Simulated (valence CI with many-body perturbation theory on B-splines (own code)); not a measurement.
# Level structure of Fm XXXVII

Computed by valence CI with perturbative core correlation (CI+MBPT): four valence electrons over a frozen Dirac-Fock core [Kr] 4d10 4f14, radial functions for each j: 9 s, 9 p, 8 d, 6 f, 3 g, 1 h, with the one-electron correlation potential Σ1, the two-electron term Σ2, the three-electron term Σ3, Breit, model QED; selected CI, second order for the rest, scaled by the run's own slope (own B-spline code, finite nucleus).

No measured spectrum was set against this ion. As an estimate, large intervals hold to a few tenths of a per cent, small ones and those within an open d or f shell to about a per cent. The list stops below the first excitations out of the core.

Levels 1 to 6 of 6, with energies above the lowest level, (5s^2 5p1/2^2) J=0. "Leading %" is the weight of the configuration and term that name the level; weights of strongly mixed levels are sums over their largest components and can fall short, so below about 35 % the name and the second component can differ from the true leading terms, or belong to a minority configuration. In the jj column 3d3/2^4 stands for four electrons in 3d with j = 3/2.

| No. | Configuration | Term | J | E (cm⁻¹) | Leading % | Second component | Leading jj |
| --- | --- | --- | --- | --- | --- | --- | --- |
| 1 | 5s2 5p2 | 3P | 0 | 0 | 68 | 31 % 5s2 5p2 1S | 5s^2 5p1/2^2 (100 %) |
| 2 | 5s2 5p2 | 3P | 1 | 972920 | 100 |  | 5s^2 5p1/2 5p3/2 (100 %) |
| 3 | 5s2 5p2 | 1D | 2 | 997100 | 65 | 35 % 5s2 5p2 3P | 5s^2 5p1/2 5p3/2 (100 %) |
| 4 | 5s 5p3 | 3P° | 2 | 1649400 | 47 | 27 % 5s 5p3 5S° | 5s 5p1/2^2 5p3/2 (98 %) |
| 5 | 5s 5p3 | 3D° | 1 | 1729700 | 32 | 28 % 5s 5p3 1P° | 5s 5p1/2^2 5p3/2 (96 %) |
| 6 | 5s2 5p2 | 3P | 2 | 1989400 | 64 | 35 % 5s2 5p2 1D | 5s^2 5p3/2^2 (99 %) |

The ionisation energy to 5s2 5p 2P°_1/2 of the next ion comes out as 1387.6 eV (NIST: 1370 ± 70 eV (theoretical)). All 6 levels together are meant to be complete up to 2016300 cm⁻¹.

Run time: the run behind this took 76 s of wall time on one thread of Arm Neoverse V2. The host was shared with other jobs.
